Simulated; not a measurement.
Reactions of `N=[C](O)[Al]([NH2])[NH2]`.

Program: an electronic-structure code. Geometries: PBE0-D4/def2-TZVP. ΔE: electronic, gas phase. CBS: MP2 limit from def2 TZ/QZ plus the TZ coupled-cluster correction, frozen cores. This one scheme is used for every species. For Ge outer-core shells are correlated without core-valence functions, which leaves a few kJ/mol of doubt a bond. Scalar relativity is left out up to krypton. Each species was taken in one conformer, which may not be the lowest.

**Question.** Order these by ΔE at CCSD(T)/CBS, lowest first. (Estimate.)
A. `N=[C](O)[Al]([NH2])[NH2]` + BH₃ → `[BH2][Al]([NH2])[NH2]` + `N=CO`
B. `N=[C](O)[Al]([NH2])[NH2]` + `[SH][GeH3]` → `[NH2][Al]([NH2])[SH]` + `N=[C](O)[GeH3]`
C. `N=[C](O)[Al]([NH2])[NH2]` + `NBO` → `[NH2][Al]([NH2])[OH]` + `N=C(O)BN`
D. `N=[C](O)[Al]([NH2])[NH2]` + disilane → `[NH2][Al]([NH2])[SiH2][SiH3]` + `N=CO`
E. `N=[C](O)[Al]([NH2])[NH2]` + HCl → `[NH2][Al]([NH2])[Cl]` + `N=CO`
F. `N=[C](O)[Al]([NH2])[NH2]` + `[NH2][AlH2]` → `N=C(O)[NH][AlH2]` + `[NH2][AlH][NH2]`

**Answer.** E (-177.0 kJ/mol), B (-58.7 kJ/mol), C (-44.7 kJ/mol), D (-27.1 kJ/mol), F (+1.8 kJ/mol), A (+19.2 kJ/mol).

Largest T1 diagnostic: 0.014, for `N=C(O)BN`.

Wall times of runs on species here (2 to 14 atoms): PBE0-D4/def2-TZVP relaxation (17 runs), 0.65 to 70 s each; PBE0-D4/def2-TZVP vibrational analysis (15 runs), 1.5 s to 3.6 min each. They ran on 2 to 4 threads of various Arm Neoverse and Intel Xeon processors (where recorded). Some hosts were shared with other jobs. The program was a development build.
